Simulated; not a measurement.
The radium ion Ra+, configuration [Rn] 7s1. Method: scalar-relativistic Kohn-Sham, PBE, spin-polarised, spherical densities, point nucleus; open shells are filled with parallel spins first (spin-orbit coupling, left out, can overturn this in heavy ions); computed with a radial shooting solver on a logarithmic mesh with Libxc functionals.

Local quantities along the radius. ELF = 1/(1 + alpha^2) is the electron localisation function; alpha = (tau - tau_W)/tau_unif compares the Pauli kinetic energy density with that of the uniform gas (summed over spins). tau is taken from the large components.

```
   r/bohr * ELF (the largest magnitude, 0.999, reaches the edge; | marks zero)
 0.001743 |                                                      *
   0.0024 |                                                      *
 0.003305 |                                                      *
 0.004552 |                                                      *
 0.006268 |                                                     *
 0.008632 |                                                   *
  0.01189 |                                          *
  0.01637 |                       *
  0.02254 |                  *
  0.03105 |                               *
  0.04275 |                                        *
  0.05888 |                               *
  0.08108 |                  *
   0.1117 |                                 *
   0.1538 |                                   *
   0.2118 |               *
   0.2916 |                                 *
   0.4016 |                                   *
   0.5531 |                *
   0.7616 |                                 *
    1.049 |                            *
    1.444 |                    *
    1.989 |                                     *
    2.739 |                          *
    3.772 |                *
    5.195 |                                              *
    7.154 |                                                      *
    9.853 |                                                      *
```

On this mesh the ELF has minima near r = 0.023, 0.081, 0.21, 0.55, 1.2, 3.2 bohr, which separate the shells, and maxima near 0.043 (0.74), 0.13 (0.71), 0.34 (0.72), 0.89 (0.65), 2.0 (0.69).

The run behind this took 0.46 s of wall time on one thread (processor not recorded).
